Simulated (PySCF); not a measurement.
Someone meant to run PySCF with MP2/3-21G on C₂H₃O (SMILES C[C]=O), doublet, at a GFN2-xTB geometry.

Here is a job for PySCF.
```python
from pyscf import gto, scf, mp

mol = gto.Mole()
mol.atom = '''
C    -1.15960130    0.15555170    0.08462168
C     0.22723763   -0.34675680    0.19205707
O     1.26678644    0.04510201
H    -1.53803388    0.33669123    1.08886042
H    -1.77287175   -0.62275449   -0.36555275
H    -1.22920385    1.07247778   -0.50901671
'''
mol.basis = '3-21g'
mol.spin = 1
mol.verbose = 4
mol.build()

mf = scf.UHF(mol)
mf.kernel()

pt = mp.MP2(mf)
pt.kernel()
print('E(MP2) = %.10f' % pt.e_tot)
```

Output, abridged:

```
Traceback (most recent call last):
  File "input.py", line 15, in <module>
  File "site-packages/pyscf/gto/mole.py", line 2558, in build
  File "site-packages/pyscf/gto/mole.py", line 394, in format_atom
  File "site-packages/pyscf/gto/mole.py", line 394, in <listcomp>
  File "site-packages/pyscf/gto/mole.py", line 372, in str2atm
ValueError: Coordinates error in O     1.26678644    0.04510201
```

Question: Diagnose this run.

Answer: The z coordinate of atom 3 was lost. The program stops before any SCF cycle: `ValueError: Coordinates error in O     1.26678644    0.04510201`. Mend: give three coordinates.
```diff
-O     1.26678644    0.04510201
+    O     1.26678644    0.04510201   -0.23429543
```
The mended run converges to -151.73379 Eh.
